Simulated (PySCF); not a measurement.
Al(H)2(OH)(OH2) (AlH5O2), SMILES O.[OH][AlH2] (of its parts, which are bonded in the computed structure), neutral, multiplicity 1. Atoms are numbered in the order given.

```xyz
8

Al     0.6262    -0.3892    -0.1367
H      1.1987    -1.0882     1.1778
H      1.5962    -0.0014    -1.3348
O     -1.0392    -0.7095    -0.5368
H     -1.3260    -1.0531    -1.3826
O     -0.0444     1.3008     0.6856
H     -0.9848     1.1338     0.4791
H      0.0442     1.3378     1.6472
```
Charge 0, spin multiplicity 1.

Geometry optimised at r2SCAN-D4/def2-TZVP.

The numbers are results of PySCF with HF/pcSseg-2, not measurements.

GIAO shieldings, no solvent; atoms listed in one row are averaged. δ = σ(ref) − σ: ¹H against TMS (σ = 31.98 ppm); ¹⁷O against H2O (σ = 326.0 ppm), references at their B3LYP-D3(BJ)/def2-TZVP geometries, non-relativistic.

Question: Estimate the chemical shifts. (An estimate is asked for; the answer gives what the named calculation found.)

Answer: 
```tsv
nucleus	atoms	count	δ (ppm)
¹H	H7	1	5.68
¹H	H3	1	4.19
¹H	H8	1	4.12
¹H	H2	1	4.08
¹H	H5	1	1.32
¹⁷O	O6	1	36.7
¹⁷O	O4	1	21.1
```
